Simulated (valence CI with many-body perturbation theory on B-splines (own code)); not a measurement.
Forbidden lines of Db⁸²⁺

Method: valence CI with perturbative core correlation (CI+MBPT): five valence electrons over a frozen Dirac-Fock core [Ar], radial functions for each j: 7 s, 7 p, 8 d, 6 f, 4 g, 1 h, with the one-electron correlation potential Σ1, the two-electron term Σ2, the three-electron term Σ3, Breit, model QED; selected CI, second order for the rest (own B-spline code, finite nucleus).

The last digits are not significant, and no measured levels were compared; by estimate large intervals hold to a few tenths of a per cent, small ones and those within an open d or f shell to about a per cent. The list stops below the first excitations out of the core. Only levels of the ground parity were solved; by the run's estimate the other parity begins above the list, which can be wrong where configurations are misplaced.

Lines 1 to 12 of 12 in falling wavelength, among levels below 404.57 eV, chosen from the decays that carry over 1 % of a level's rate. Wavelengths and rates use the calculated energies. Electric multipoles are in the length gauge, E1 and E2 with the static RPA response of the core. Weak lines are less certain than strong ones. Lines between different terms over intervals too small for the method are left out, as are lines whose strength nearly cancels. The highest levels of a list are the least certain.

Levels are named by their leading jj configuration (3d3/2^4 stands for four electrons in 3d with j = 3/2), which in mixed levels can hold well under half, so a name can repeat and another be missing. Letters in brackets count levels of one name in rising energy.

```tsv
λ vac (Å)	Upper	Lower	Type	A (s⁻¹)	Branch %
1179	(3d3/2^3 3d5/2^2) J=9/2	(3d3/2^3 3d5/2^2) J=7/2 [a]	M1	4.22e+03	2.5
1068	(3d3/2^3 3d5/2^2) J=9/2	(3d3/2^3 3d5/2^2) J=11/2	M1	5.20e+03	3.1
515.4	(3d3/2^3 3d5/2^2) J=1/2	(3d3/2^3 3d5/2^2) J=3/2	M1	1.04e+05	17.2
366.9	(3d3/2^3 3d5/2^2) J=5/2 [b]	(3d3/2^3 3d5/2^2) J=5/2 [a]	M1	9.97e+04	2.7
35.47	(3d3/2^3 3d5/2^2) J=5/2 [a]	(3d3/2^4 3d5/2) J=5/2	M1	6.11e+08	100.0
33.98	(3d3/2^3 3d5/2^2) J=7/2 [a]	(3d3/2^4 3d5/2) J=5/2	M1	2.48e+08	99.9
33.49	(3d3/2^3 3d5/2^2) J=3/2	(3d3/2^4 3d5/2) J=5/2	M1	5.17e+08	100.0
33.03	(3d3/2^3 3d5/2^2) J=9/2	(3d3/2^4 3d5/2) J=5/2	E2	1.61e+05	94.5
32.34	(3d3/2^3 3d5/2^2) J=5/2 [b]	(3d3/2^4 3d5/2) J=5/2	M1	3.03e+06	81.8
32.34	(3d3/2^3 3d5/2^2) J=5/2 [b]	(3d3/2^4 3d5/2) J=5/2	E2	5.66e+05	15.3
31.84	(3d3/2^3 3d5/2^2) J=7/2 [b]	(3d3/2^4 3d5/2) J=5/2	M1	1.65e+07	99.9
31.45	(3d3/2^3 3d5/2^2) J=1/2	(3d3/2^4 3d5/2) J=5/2	E2	5.02e+05	82.8
```

Run time: the calculation behind this took 63 s of wall time on one thread of Arm Neoverse V2. The host was shared, so the time is rough.
